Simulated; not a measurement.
Task: Numerical settings for the uranium ion U+, [Rn] 5f3 7s2. Calculated with a radial shooting solver on a logarithmic mesh with Libxc functionals: Dirac Kohn-Sham, BLYP, spin-unpolarised, spherical densities, point nucleus; open shells fill j = l - 1/2 first. The defaults (mesh step 0.008 in ln r, mesh end at 40 bohr or more with all orbitals vanishing there, Anderson mixing 0.5 over 9 steps, residual threshold near 1e-9 with the energy settled to 1e-9 hartree or 1e-11 of itself, here a cap of 88 iterations) give E = -28084.038 hartree and 7s1/2 at -9.794 eV in 14 iterations. Run on one thread of a shared host, so times are rough (Arm Neoverse V1): 0.23 s of CPU time, 0.23 s wall, 14 iterations on 2686 mesh points. One setting is changed at a time: mesh step in ln r 0.005; mesh step in ln r 0.12; mesh step in ln r 0.2; residual threshold 0.1; residual threshold 0.001; mixing 0.05; linear mixing, mixing 0.5; linear mixing, mixing 0.2; mixing history 3; iteration cap 3. Which runs fail to converge, and which converge to a wrong energy?

Result: Not converged within the cap: mesh step in ln r 0.12; mesh step in ln r 0.2; iteration cap 3. No run marked as converged misses the energy by more than 1 mhartree.
